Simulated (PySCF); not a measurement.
The aim was a calculation of C3H7O2 (SMILES COCC[O]), doublet, at a GFN2-xTB geometry with HF/STO-3G (PySCF), allowing for spin polarisation.

Input for PySCF:
```python
from pyscf import gto, scf

mol = gto.M(
    atom='''
C     1.990232    0.404673    0.012285
O     1.123079   -0.622638   -0.398457
C    -0.167688   -0.238057   -0.674889
C    -1.053511   -0.054876    0.661831
O    -2.241623    0.370929    0.357930
H     2.004153    1.227319   -0.710778
H     1.693747    0.801510    0.991523
H     2.981302   -0.037507    0.091200
H    -0.641156   -1.045567   -1.234945
H    -0.231553    0.705857   -1.227818
H    -1.015250   -1.018851    1.206866
H    -0.457099    0.710468    1.212802
''',
    basis='sto-3g',
    charge=0,
    spin=1,
    verbose=5,
)

mf = scf.RHF(mol)
mf.kernel()
```

The log (banner, timings and long lists left out):

```
PySCF version 2.14.0

[INPUT] verbose = 5
[INPUT] max_memory = 4000
[INPUT] num. atoms = 12
[INPUT] num. electrons = 41
[INPUT] charge = 0
[INPUT] spin (= nelec alpha-beta = 2S) = 1
[INPUT] symmetry False subgroup None
[INPUT] Mole.unit = angstrom
[INPUT] Symbol           X                Y                Z      unit          X                Y                Z       unit  Magmom
[...]
[INPUT] ---------------- BASIS SET ----------------
[INPUT] l, kappa, [nprim/nctr], expnt,             c_1 c_2 ...
[INPUT] O
[...]
                                23.808861         0.53532814
                                6.4436083         0.44463454
[...]
                                1.1695961         0.39951283
                                0.380389          0.70011547
[...]
                                1.1695961         0.60768372
                                0.380389          0.39195739
[INPUT] H
[...]
                                0.62391373        0.53532814
                                0.1688554         0.44463454
[INPUT] C
[...]
                                13.045096         0.53532814
                                3.5305122         0.44463454
[...]
                                0.6834831         0.39951283
                                0.2222899         0.70011547
[...]
                                0.6834831         0.60768372
                                0.2222899         0.39195739

nuclear repulsion = 182.712197283982
number of shells = 22
number of NR pGTOs = 96
number of NR cGTOs = 32
basis = sto-3g
ecp = {}

******** <class 'pyscf.scf.rohf.ROHF'> ********
method = ROHF
initial guess = minao
damping factor = 0
level_shift factor = 0
DIIS = <class 'pyscf.scf.diis.CDIIS'>
diis_start_cycle = 1
diis_space = 8
diis_damp = 0
SCF conv_tol = 1e-09
SCF conv_tol_grad = None
SCF max_cycles = 50
direct_scf = True
direct_scf_tol = 1e-13
num. doubly occ = 20  num. singly occ = 1
Set gradient conv threshold to 3.16228e-05
E1 = -720.5664829923471  E2 = 273.22916994304427  Ecoul = 307.8876105561464  Exc = -34.65844061310213
init E= -264.625115765321
cond(S) = 10.882397204766033
[...]
                  Roothaan           | alpha              | beta
  Highest 2-occ = -0.269662773145416 | -0.269662773145417 | -0.269662773145417
  Lowest 0-occ =   0.374498518385293 |  0.374498518385297 |  0.374498518385297
  1-occ =         -0.200014277168139 | -0.200014277168139 | -0.200014277168139
  Roothaan mo_energy =
[...]
  -1.33314027  -1.2938977   -0.95185537  -0.86944084  -0.77892862
  -0.64953573  -0.61178514  -0.60346014  -0.56532273  -0.52157999
  -0.5142411   -0.49139368  -0.39645898  -0.36256169  -0.33279357
  -0.07814513   0.55493851   0.591499     0.62770708   0.66086452
   0.6647055    0.6905693    0.69999541   0.72406774   0.75275426
   0.79092601   0.85027333]
E1 = -724.4554377445429  E2 = 277.8226690463155  Ecoul = 312.61257313401626  Exc = -34.789904087700734
cycle= 20 E= -263.920571414246  delta_E= -1.76e-07  |g|= 8.43e-06  |ddm|= 0.00208
[...]
                  Roothaan           | alpha              | beta
  Highest 2-occ = -0.332768915563069 | -0.342316997714411 | -0.323245953137801
  Lowest 0-occ =   0.554941587336316 |  0.553317487312639 |  0.556558450942899
  1-occ =         -0.0781454794914266 | -0.483551019385394 |  0.327287393621513
  Roothaan mo_energy =
[-20.28711635 -20.28107023 -11.11278526 -11.10354769 -11.10234365
  -1.33313709  -1.29389762  -0.9518526   -0.86944001  -0.77892787
  -0.64953125  -0.61178343  -0.60346171  -0.56531456  -0.52158461
  -0.51424446  -0.4913898   -0.39645604  -0.36258283  -0.33276892
  -0.07814548   0.55494159   0.59150138   0.62770743   0.66086557
   0.66470697   0.69057282   0.69999658   0.72407009   0.75275208
   0.79092793   0.8502758 ]
E1 = -724.4554862237463  E2 = 277.82271752458905  Ecoul = 312.61262272934516  Exc = -34.78990520475611
cycle= 21 E= -263.920571415176  delta_E= -9.3e-10  |g|= 6.92e-06  |ddm|= 0.00072
[...]
                  Roothaan           | alpha              | beta
  Highest 2-occ =  -0.33277169666107 | -0.342316486801764 | -0.323225566728837
  Lowest 0-occ =    0.55494087973834 |  0.553320646757422 |  0.556561106604371
  1-occ =         -0.0781328279633432 | -0.483555763983457 |  0.327286977279483
  Roothaan mo_energy =
[-20.28711328 -20.28107153 -11.11278662 -11.10354829 -11.10234366
  -1.33313793  -1.29389624  -0.95185318  -0.86944032  -0.77892805
  -0.64953238  -0.61178399  -0.60346272  -0.56531586  -0.52158462
  -0.51424455  -0.49139052  -0.39645701  -0.36258686  -0.3327717
  -0.07813283   0.55494088   0.59150128   0.62770692   0.66086509
   0.66470664   0.6905722    0.69999621   0.7240698    0.75275166
   0.79092815   0.85027577]
E1 = -724.4554906051418  E2 = 277.822721905942  Ecoul = 312.61262816219534  Exc = -34.789906256253346
Extra cycle  E= -263.920571415218  delta_E= -4.25e-11  |g|= 5.57e-06  |ddm|= 2.87e-05
converged SCF energy = -263.920571415218
```

### Question
Why isn't this the intended calculation, and what should change?

### Answer
A restricted method was typed for an open shell. The run ends without an error, but with the result of another method (restricted open-shell, valid in itself but without spin polarisation of the paired electrons): -263.92057 Eh against -263.92263 Eh for the correct input (1.29 kcal/mol). Signs: <S^2> 0.75 in place of 0.76. Mend: use the unrestricted one.
```diff
-mf = scf.RHF(mol)
+mf = scf.UHF(mol)
 mf.kernel()
```
